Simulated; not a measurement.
Isoelectronic series with 13 electrons, each ion in its NIST ground configuration. Method: scalar-relativistic Kohn-Sham, r2SCAN, spin-polarised, spherical densities, finite nucleus; open shells are filled with parallel spins first (spin-orbit coupling, left out, can overturn this in heavy ions); meta-GGA in the generalised Kohn-Sham scheme; Fermi nuclear charge, rms radius of each element as measured or else 0.836 A^(1/3) + 0.57 fm; computed with a radial shooting solver on a logarithmic mesh with Libxc functionals. Total energies (hartree) and orbital eigenvalues (eV) (* marks an orbital that is empty in some or all of the ions):

ion    configuration  E (hartree)   3p down*      3p up    3s down
Al      [Ne] 3s2 3p1   -242.79133    -2.0005    -3.0571    -7.3873
Ar5+    [Ne] 3s2 3p1   -521.35883   -80.2250   -82.9479   -97.4830
V10+    [Ne] 3s2 3p1   -910.65795  -238.1216  -242.4249  -267.6560
Ni15+   [Ne] 3s2 3p1  -1411.95961  -473.2706  -479.1415  -516.1413
As20+   [Ne] 3s2 3p1  -2027.13658  -785.7429  -793.1817  -843.7385
Sr25+   [Ne] 3s2 3p1  -2758.57235  -1176.129  -1185.141  -1251.951
Tc30+   [Ne] 3s2 3p1  -3609.17988  -1645.295  -1655.887  -1742.791
Cd35+   [Ne] 3s2 3p1  -4582.46016  -2194.324  -2206.507  -2318.778
I40+    [Ne] 3s2 3p1  -5682.57998  -2824.502  -2838.286  -2982.983
Ce45+   [Ne] 3s2 3p1   -6914.4626  -3537.312  -3552.714  -3739.103
Eu50+   [Ne] 3s2 3p1   -8283.8876  -4334.445  -4351.482  -4591.558
Er55+   [Ne] 3s2 3p1   -9797.7436  -5217.801  -5236.497  -5545.664
Ta60+   [Ne] 3s2 3p1  -11464.1515  -6189.504  -6209.889  -6607.787
Pt65+   [Ne] 3s2 3p1  -13292.7791  -7251.913  -7274.025  -7785.596
Bi70+   [Ne] 3s2 3p1  -15295.1526  -8407.636  -8431.526  -9088.365
Ra75+   [Ne] 3s2 3p1  -17484.9196  -9659.549  -9685.286  -10527.28

Timing: 16 timed runs behind this needed 0.11 to 0.16 s of wall time each (median 0.11 s), on one thread (processor not recorded).
